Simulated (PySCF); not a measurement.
Bonds (- single, = double, # triple, : aromatic): C1-Si2 1.853 Å, Si2-O3 1.651 Å, O3-Si4 1.667 Å, Si2-C5 1.932 Å, C5-F6 1.343 Å, C5-F7 1.342 Å, C5-F8 1.347 Å. C1 carries H9, H10, H11; Si2 carries H12; Si4 carries H13, H14, H15. Stereochemistry as in C[Si@@H](O[SiH3])C(F)(F)F.

[PySCF: PBE0-D3(BJ)/def2-SVP structure; shielding tensors at KT3/pcSseg-1 (GIAO); non-relativistic Hamiltonian; isolated molecule; single conformer; rapidly exchanging positions averaged]

Referencing at the same level of theory: $^{13}$C (σref 182.31) and $^{1}$H (σref 31.32) and $^{29}$Si (σref 365.51) vs TMS; H2O for $^{17}$O (σref 329.03); $^{19}$F (σref 149.45) against CFCl3.

```csv
atoms,nucleus,count,δ (ppm)
H12,$^{1}$H,1,4.75
Si4,$^{29}$Si,1,-36.2
H9/H10/H11,$^{1}$H,3,?
F6/F7/F8,$^{19}$F,3,-96.6
Si2,$^{29}$Si,1,-17.4
C5,$^{13}$C,1,?
O3,$^{17}$O,1,?
H13/H14/H15,$^{1}$H,3,4.99
C1,$^{13}$C,1,-3.6
```

Q: Estimate the values marked ?.

A: 
- C5: 130.5 ppm, CF3 carbon; 3 electronegative neighbours deshield it
- H9/H10/H11: 0.44 ppm, hydrogen on a methyl carbon bonded to Si; an electropositive neighbour shields it, as in TMS itself
- O3: 16.1 ppm, oxygen bonded to 2 Si

Shifts are as computed, not scaled to solution data. Of 1313 compounds with measured shifts, 239 miss one by over three times the rms of a fit or turn the order of signals round; such compounds aren't used in these exercises. Unscaled 19F shifts against computed CFCl3 carry errors that often reach 10 to 50 ppm. Experimental scales use liquid or dissolved standards, which lie at an offset from isolated H2O (liquid H2O: subtract about 36 ppm).

Time and hardware: the KT3/pcSseg-1 NMR shielding run behind this (15 atoms in its input) took 31 s of wall time on one thread of Arm Neoverse V2, with a peak memory of 0.89 GiB. The host was shared, so the time is rough.
